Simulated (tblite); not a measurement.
C₆H₁₀O.
Atom-mapped SMILES: `[CH3:1][O:2][C@@:3]1([CH3:4])[CH:5]=[CH:6][CH2:7]1` (hydrogens: H8, H9, H10 on C1; H11, H12, H13 on C4; H14 on C5; H15 on C6; H16, H17 on C7)

Computed with GFN2-xTB (tblite), gas phase: nudged elastic band of 9 images (0 to 8), spring 0.2 eV/Å², climbing image at the end, force threshold 0.05 eV/Å. The top image wasn't refined or checked by frequencies; at this threshold it can lie a kcal/mol or more above the true saddle point of the method.

The band describes a rotation about C3–O2 (sp3 carbon bound to oxygen, ether oxygen), followed by the dihedral C7–C3–O2–C1, from the optimised start (-74°) to a second optimised geometry at 65°.

Task: Give the energy profile along the converged band.

Result: 
```tsv
image	dihedral (°)	E (kJ/mol)	C3–O2 (Å)	C7···C1 (Å)	largest true force (eV/Å)
0	-74	0.00	1.410	3.14	0.01
1	-61	2.37	1.412	3.06	0.04
2	-45	7.26	1.415	3.00	0.05
3	-21	11.59	1.420	2.94	0.04
4	4	10.06	1.419	2.92	0.05
5	28	3.64	1.413	2.93	0.06
6	45	-1.02	1.410	2.97	0.03
7	57	-2.09	1.410	3.04	0.02
8	65	-2.70	1.410	3.10	0.01
```

Barriers of this band. The top is image 3 at -21°: 11.59 kJ/mol forward and 14.29 kJ/mol back; the end lies 2.70 kJ/mol below the start. The central bond is 0.010 Å longer at the top than at the start.

Task: What rate follows at 298 K for crossing this barrier forward?

Result: Taking the electronic barrier for the free energy of activation (no zero-point or entropy terms, transmission 1), rate = (kT/h)·exp(−ΔE/kT) ≈ 6 × 10^10 s⁻¹, whose inverse is 2 × 10^-11 s. An error of 1 kcal/mol in the barrier changes this by a factor of 5, and the method and the loose band can each miss by that much or more.

Task: How would the two end points share their population at 298 K, from these energies alone?

Result: exp(−ΔE/kT) with ΔE = 0.028 eV gives 0.34 for the higher one (start) against 1 for the lower, without vibrational, rotational or degeneracy terms. GFN2-xTB can put conformers this close in the wrong order.

Task: How long is the path, and how are the images spaced?

Result: Cartesian distances between aligned neighbours (all atoms, Å): 0.73, 0.75, 0.79, 0.68, 0.68, 0.65, 0.66, 0.64; the sum is 5.58 Å, and the top lies 41 % of the way along.

What follows is the cost of the whole band run. Hardware: an Intel Xeon Platinum 8559C with one thread, shared host. Cost: 4.0 s, 0.19 GiB resident at most.
